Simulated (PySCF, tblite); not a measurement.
Isomers of C6H10O3Si, one GFN2-xTB conformer each. Single-point energies are computed at PBE0/pcSseg-1 (PySCF, gas phase, no added dispersion term), electronic only.

| SMILES | GFN2-xTB relative energy (kJ/mol) |
| --- | --- |
| C[SiH](C)/C=C/C(=O)OC=O | 321.0 |
| COC[C@@H]1CC(=O)[SiH2]C1=O | 314.9 |
| CO[SiH](OC)c1ccco1 | 0.0 |
| CC(=O)[C@@H]1C[C@]1([SiH3])OC=O | 241.3 |

Conformers: `[CH3:1][SiH:2]([CH3:3])/[CH:4]=[CH:5]/[C:6](=[O:7])[O:8][CH:9]=[O:10]` with C1–Si2–C4–C5 -120°, C4–C5–C6–O7 0°, C5–C6–O8–C9 180°, C6–O8–C9–O10 0°; `[CH3:1][O:2][CH2:3][C@@H:4]1[CH2:5][C:6](=[O:7])[SiH2:8][C:9]1=[O:10]` with C1–O2–C3–C4 -177°, O2–C3–C4–C5 62°, C3–C4–C5–C6 -68°, C4–C5–C6–O7 147°, C5–C6–Si8–C9 11°, C6–Si8–C9–O10 -169°; `[CH3:1][O:2][SiH:3]([O:4][CH3:5])[c:6]1[cH:7][cH:8][cH:9][o:10]1` with C1–O2–Si3–O4 59°, O2–Si3–O4–C5 170°, O2–Si3–C6–C7 15°; `[CH3:1][C:2](=[O:3])[C@@H:4]1[CH2:5][C@:6]1([SiH3:7])[O:8][CH:9]=[O:10]` with C1–C2–C4–C5 -163°, C5–C6–O8–C9 162°, C6–O8–C9–O10 -1°.

Problem. What does PBE0/pcSseg-1 give for the same structures?

Solution. 
```csv
SMILES,PBE0/pcSseg-1 E (Eh),PBE0/pcSseg-1 (kJ/mol),GFN2-xTB (kJ/mol),point group
CO[SiH](OC)c1ccco1,-749.15850,0.0,0.0,C1
C[SiH](C)/C=C/C(=O)OC=O,-749.13307,66.8,321.0,Cs
CC(=O)[C@@H]1C[C@]1([SiH3])OC=O,-749.08628,189.6,241.3,C1
COC[C@@H]1CC(=O)[SiH2]C1=O,-749.07385,222.3,314.9,C1
```

Both levels put the same isomer lowest; measured from each level's own lowest isomer, the values differ by up to 254.2 kJ/mol (C[SiH](C)/C=C/C(=O)OC=O: 321.0 against 66.8). As drawn, the lowest has an aromatic ring and an Si–O bond, which the highest lacks; the highest has a C=O bond, which the lowest lacks.

Problem. Which frontier levels, dipoles and rotational constants go with these structures?

Solution. 
```csv
SMILES,"HOMO (eV, PBE0/pcSseg-1)",LUMO (eV),dipole (D),"A, B, C (MHz)"
CO[SiH](OC)c1ccco1,-6.64,-0.05,0.51,"1806, 819.4, 591.0"
C[SiH](C)/C=C/C(=O)OC=O,-7.90,-2.19,4.51,"3327, 372.6, 369.7"
CC(=O)[C@@H]1C[C@]1([SiH3])OC=O,-7.40,-0.76,1.33,"1826, 826.6, 732.1"
COC[C@@H]1CC(=O)[SiH2]C1=O,-6.34,-1.51,3.01,"1298, 1200, 932.4"
```

Problem. What happens when harmonic zero-point energies from GFN2-xTB frequencies are added?

Solution. 
```csv
SMILES,ZPE (kJ/mol),electronic (kJ/mol),with ZPE (kJ/mol)
CO[SiH](OC)c1ccco1,394.3,0.0,0.0
C[SiH](C)/C=C/C(=O)OC=O,381.0,66.8,53.6
CC(=O)[C@@H]1C[C@]1([SiH3])OC=O,380.4,189.6,175.7
COC[C@@H]1CC(=O)[SiH2]C1=O,388.2,222.3,216.2
```

The zero-point energies span 13.9 kJ/mol. The order is unchanged.

Wall times with 20 atoms in the input: PBE0/pcSseg-1 NMR shielding in PySCF (4 runs), 54 s to 2.7 min each. They ran on one thread of various Arm Neoverse and Intel Xeon processors. Each time covers all that its run computed. The hosts were shared with other jobs.
